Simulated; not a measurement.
Values are calculated unless marked as measured or tabulated.
Task: Species: U2+. Configuration: [Rn] 5f4. Code: a radial shooting solver on a logarithmic mesh with Libxc functionals. Model: scalar-relativistic Kohn-Sham, PBE, spin-polarised, spherical densities, finite nucleus; open shells are filled with parallel spins first (spin-orbit coupling, left out, can overturn this in heavy ions); Fermi nuclear charge, rms radius 5.8571 fm. Some entries of the table are withheld. Estimate them.

| orbital | occ. | eigenvalue (hartree) | <1/r> (bohr^-1) | r(max) (bohr) |
|---|---|---|---|---|
| 1s down | 1 | -4260.293 | 122.5 | 0.008131 |
| 1s up | 1 | -4260.293 | 122.5 | 0.008131 |
| 2s up | 1 | -796.9347 | 28.89 | 0.04832 |
| 2s down | 1 | -796.9346 | 28.89 | 0.04832 |
| 2p up | 3 | -662.6701 | 24.15 | 0.04127 |
| 2p down | 3 | -662.6700 | 24.15 | 0.04127 |
| 3s up | 1 | -201.4593 | 10.65 | 0.1367 |
| 3s down | 1 | -201.4479 | 10.66 | 0.1367 |
| 3p up | 3 | -164.1606 | 9.319 | 0.1395 |
| 3p down | 3 | -164.1487 | 9.320 | 0.1395 |
| 3d up | 5 | -131.6709 | 8.647 | 0.1140 |
| 3d down | 5 | -131.6617 | 8.647 | 0.1140 |
| 4s up | 1 | -51.56552 | 4.649 | 0.3045 |
| 4s down | 1 | -51.55797 | 4.649 | 0.3045 |
| 4p up | 3 | -39.37252 | 4.093 | 0.3254 |
| 4p down | 3 | -39.36632 | 4.092 | 0.3254 |
| 4d up | 5 | -27.05975 | 3.697 | 0.3285 |
| 4d down | 5 | -27.05303 | 3.697 | 0.3285 |
| 4f up | 7 | -14.00962 | 3.353 | 0.2855 |
| 4f down | 7 | -13.99868 | 3.353 | 0.2856 |
| 5s up | 1 | -11.70798 | 2.092 | 0.6337 |
| 5s down | 1 | -11.66950 | 2.096 | 0.6332 |
| 5p up | 3 | -7.95059 | 1.803 | 0.7043 |
| 5p down | 3 | -7.89787 | 1.809 | 0.7033 |
| 5d up | 5 | -3.98883 | 1.490 | 0.7981 |
| 5d down | 5 | -3.91977 | 1.496 | 0.7960 |
| 6s up | 1 | -2.16220 | 0.8863 | 1.357 |
| 6s down | 1 | -2.08177 | 0.8811 | 1.359 |
| 6p up | 3 | -1.27701 | (1) | 1.627 |
| 6p down | 3 | -1.21140 | (2) | 1.636 |
| 5f up | 4 | -0.51913 | 0.8873 | 1.078 |
| 5f down | 0 | -0.44488 | 0.8688 | 1.076 |

Result: 
(1) 6p up <1/r> (bohr^-1): 0.7035
(2) 6p down <1/r> (bohr^-1): 0.6943

Time and hardware: the run behind this took 0.33 s of wall time on one thread (processor not recorded).
